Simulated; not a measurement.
The numbers below are computed, except where a source is named.
Cr, 24 electrons, occupied as [Ar] 3d5 4s1.

Code: a radial shooting solver on a logarithmic mesh with Libxc functionals. Model: scalar-relativistic Kohn-Sham, PBE, spin-polarised, spherical densities, finite nucleus; open shells are filled with parallel spins first; Fermi nuclear charge, rms radius 3.6452 fm.

Energy parts (Ry):
total: -2101.45047
kinetic: 2122.75506
electron-nucleus: -5016.39412
Hartree: 889.91796
exchange-correlation: -97.72937

Orbitals (lengths in bohr, moments of r in powers of bohr; <r^-3> diverges for s and p1/2; r(90%) holds 90 % of the orbital's charge):
1s up: occ. 1; eigenvalue (Ry) -432.1374; r(90%) 0.113; <r^2> 0.005432
1s down: occ. 1; eigenvalue (Ry) -432.1372; r(90%) 0.113; <r^2> 0.005432
2s up: occ. 1; eigenvalue (Ry) -48.98444; r(90%) 0.455; <r^2> 0.1017
2s down: occ. 1; eigenvalue (Ry) -48.86842; r(90%) 0.454; <r^2> 0.1013
2p up: occ. 3; eigenvalue (Ry) -41.14779; r(90%) 0.427; <r^-3> 361.3; <r^2> 0.08331
2p down: occ. 3; eigenvalue (Ry) -41.05908; r(90%) 0.426; <r^-3> 362.5; <r^2> 0.08292
3s up: occ. 1; eigenvalue (Ry) -5.49603; r(90%) 1.35; <r^2> 0.9411
3s down: occ. 1; eigenvalue (Ry) -5.17314; r(90%) 1.36; <r^2> 0.9434
3p up: occ. 3; eigenvalue (Ry) -3.39878; r(90%) 1.50; <r^-3> 42.83; <r^2> 1.105
3p down: occ. 3; eigenvalue (Ry) -3.07825; r(90%) 1.50; <r^-3> 42.50; <r^2> 1.112
3d up: occ. 5; eigenvalue (Ry) -0.27362; r(90%) 2.70; <r^-3> 2.858; <r^2> 3.075
4s up: occ. 1; eigenvalue (Ry) -0.32841; r(90%) 5.09; <r^2> 12.88

The highest occupied level is 3d up at -3.723 eV. The electron density at the nucleus is 1.151e+04 e/bohr^3 (large components only). Summed over all electrons, <r^2> = 37.51 bohr^2, which gives a Langevin (diamagnetic) susceptibility term of -29.7 x 10^-6 cm^3/mol. The density falls to 0.001 e/bohr^3 at r = 4.40 bohr. For comparison, the ionisation energy in NIST's Atomic Spectra Database is 6.767 eV (measured). In exact Kohn-Sham theory the highest level is minus the ionisation energy, but local and semilocal functionals leave it too shallow, through self-interaction and a potential that decays too fast; potentials with the right tail come closer. The spin density at the nucleus is 3.039 e/bohr^3 (1s 0.030, 2s -1.594, 3s 0.385, 4s 4.217).

Timing: the run behind this took 0.15 s of wall time on one thread (processor not recorded).
